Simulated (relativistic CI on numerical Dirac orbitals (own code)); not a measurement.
# Forbidden lines of Bk8+

Method of calculation: Dirac-Coulomb-Breit CI, separate exchange-only KLI orbitals for each configuration, model QED (radiative potential, 1s self-energy scaled to tabulated hydrogen-like ionisation energies), unscaled Slater integrals (own radial code, finite nucleus).

Configurations in the expansion (outside the closed core [Xe] 4f14 5d10 6s2): 5f⁶6p³. The list is cut by size and lacks configurations that can hold low levels.

```csv
λ vac (nm),Lower,Upper,Type,A (s⁻¹),log gf
287.49,5f⁶6p³ ⁸D°3/2 [1],5f⁶6p³ ⁶F°1/2 [18],M1,7.63e+01,-6.72
308.65,5f⁶6p³ ⁸D°5/2 [2],5f⁶6p³ ⁸D°5/2 [20],M1,1.33e+01,-6.94
326.40,5f⁶6p³ ⁸D°3/2 [1],5f⁶6p³ ⁶G°3/2 [14],M1,4.99e+01,-6.50
364.20,5f⁶6p³ ¹⁰F°7/2 [3],5f⁶6p³ ⁸D°5/2 [20],M1,1.30e+02,-5.81
386.93,5f⁶6p³ ⁸D°5/2 [2],5f⁶6p³ ⁶G°3/2 [14],M1,1.42e+02,-5.90
388.66,5f⁶6p³ ⁸D°3/2 [1],5f⁶6p³ ⁶G°5/2 [10],M1,7.47e+00,-6.99
394.12,5f⁶6p³ ¹⁰F°9/2 [4],5f⁶6p³ ⁸F°11/2 [23],M1,7.25e+00,-6.69
396.58,5f⁶6p³ ⁸D°5/2 [2],5f⁶6p³ ⁶G°7/2 [13],M1,8.11e+00,-6.82
401.29,5f⁶6p³ ¹⁰F°7/2 [3],5f⁶6p³ ⁸F°9/2 [17],M1,8.20e+00,-6.70
439.92,5f⁶6p³ ⁸D°3/2 [1],5f⁶6p³ ⁸F°1/2 [9],M1,1.26e+02,-6.13
443.68,5f⁶6p³ ¹⁰F°11/2 [6],5f⁶6p³ ⁸F°11/2 [23],M1,2.58e+01,-6.04
459.76,5f⁶6p³ ¹⁰F°13/2 [7],5f⁶6p³ ⁸F°11/2 [23],M1,3.42e+01,-5.89
463.03,5f⁶6p³ ⁸D°5/2 [2],5f⁶6p³ ⁸F°3/2 [11],M1,6.04e+01,-6.11
465.56,5f⁶6p³ ¹⁰F°7/2 [3],5f⁶6p³ ⁸F°7/2 [15],M1,7.31e+00,-6.72
476.16,5f⁶6p³ ⁸D°3/2 [1],5f⁶6p³ ⁶G°3/2 [8],M1,1.28e+02,-5.76
477.64,5f⁶6p³ ⁸D°5/2 [2],5f⁶6p³ ⁶G°5/2 [10],M1,7.62e+01,-5.81
485.83,5f⁶6p³ ¹⁰F°9/2 [4],5f⁶6p³ ⁸F°9/2 [17],M1,3.50e+01,-5.91
493.23,5f⁶6p³ ¹⁰F°7/2 [3],5f⁶6p³ ⁶G°7/2 [13],M1,5.06e+01,-5.83
501.57,5f⁶6p³ ¹⁰F°11/2 [6],5f⁶6p³ ⁶K°11/2 [19],M1,1.96e+01,-6.05
522.36,5f⁶6p³ ¹⁰F°7/2 [3],5f⁶6p³ ⁸F°5/2 [12],M1,5.03e+01,-5.91
530.29,5f⁶6p³ ¹⁰F°9/2 [4],5f⁶6p³ ⁶F°9/2 [16],M1,1.46e+01,-6.21
563.41,5f⁶6p³ ¹⁰F°11/2 [6],5f⁶6p³ ⁸F°9/2 [17],M1,5.45e+01,-5.59
583.32,5f⁶6p³ ¹⁰F°9/2 [4],5f⁶6p³ ⁸F°7/2 [15],M1,5.38e+01,-5.66
725.58,5f⁶6p³ ⁶G°3/2 [8],5f⁶6p³ ⁶F°1/2 [18],M1,5.59e+01,-6.05
872.40,5f⁶6p³ ⁶G°5/2 [10],5f⁶6p³ ⁸D°5/2 [20],M1,2.86e+01,-5.71
1037.7,5f⁶6p³ ⁶G°3/2 [8],5f⁶6p³ ⁶G°3/2 [14],M1,5.26e+01,-5.47
1565.7,5f⁶6p³ ⁶F°9/2 [16],5f⁶6p³ ⁶K°9/2 [22],M1,1.12e+01,-5.39
2023.8,5f⁶6p³ ⁸D°5/2 [2],5f⁶6p³ ¹⁰F°7/2 [3],M1,1.05e+01,-5.29
2086.3,5f⁶6p³ ⁸D°3/2 [1],5f⁶6p³ ⁸D°5/2 [2],M1,7.51e+00,-5.53
2306.0,5f⁶6p³ ¹⁰F°7/2 [3],5f⁶6p³ ¹⁰F°9/2 [4],M1,7.21e+00,-5.24
```

Terms are leading LS components. Brackets give the number of a level in order of energy, since labels repeat. The list gives strong lines, with weight on those to low levels, among the lowest 200 of 5539 levels, so that lines to higher ones, which can be the strongest, are missing. Levels whose partners in the same complex of configurations lie outside the list can be far off, and so can their lines. Rates are taken at the computed energies, electric ones in the length gauge.

At this charge configurations can still be misplaced by up to about 7 % of their energy. Terms inside the open d or f shell come out 10 to 20 % too wide with unscaled integrals. Levels and lines within the n = 5 or 6 shells can be off by up to 10 % or somewhat more, and those that change n by about 2 %, since core polarisation is missing.

LS names give the leading component of a level, which can be under half, so a name can repeat, a term be missing and a line seem to break the LS rules.

The run behind this took 27 s (wall time) on one thread (processor not recorded).
